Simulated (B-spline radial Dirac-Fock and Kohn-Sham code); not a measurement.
# Lr⁷⁺: non-radiative channels of the 3d3/2 vacancy

System: lawrencium as Lr⁷⁺, [Rn] 5f10.

Level of theory: one-electron (LDA, Dirac) transition rates at Dirac-Fock energies; a radial finite-basis atomic code. Kinetic energies are configuration averages from the vacuum level; the two-hole energies are estimated from single-hole states.

```csv
transition,kinetic energy (eV),width (meV),share (%)
M4-M5O6,148.1,214,4.7
M4-N1N4,1627.1,125,2.7
M4-N2N4,1844.3,113,2.5
M4-N1N6,2139.6,87.7,1.9
M4-N3N4,2288.0,203,4.4
M4-N2N6,2353.5,80.1,1.7
M4-N2N7,2372.9,50.2,1.1
M4-N4N4,2618.5,194,4.2
M4-N4N5,2696.2,372,8.1
M4-N4N6,3135.9,244,5.3
M4-N4N7,3153.4,282,6.2
M4-N5N6,3210.8,300,6.6
M4-N4O3,3521.8,52.3,1.1
M4-N6N6,3646.8,299,6.5
M4-N4O4,3659.7,71.7,1.6
M4-N6N7,3667.1,847,18.5
M4-N4O5,3677.4,81.6,1.8
M4-N5O4,3736.9,53.7,1.2
M4-N6O4,4174.5,39.2,0.9
M4-N6O5,4192.7,61.9,1.4
M4-N7O4,4195.6,36.5,0.8
M4-N6O6,4349.2,54.6,1.2
M4-N6O7,4352.4,84.8,1.9
M4-N7O6,4370.4,65.7,1.4
```

The listed channels hold 88 % of the non-radiative rate. Summed by principal shells, of 4.58 eV in all: MNN 72.5 %, MNO 19.8 %, MMO 5.2 %, MOO 1.4 %, MNP 0.8 %, MMP 0.3 %.

Values without a named source are computed, but for edge energies of neutral atoms, which are taken from tables.
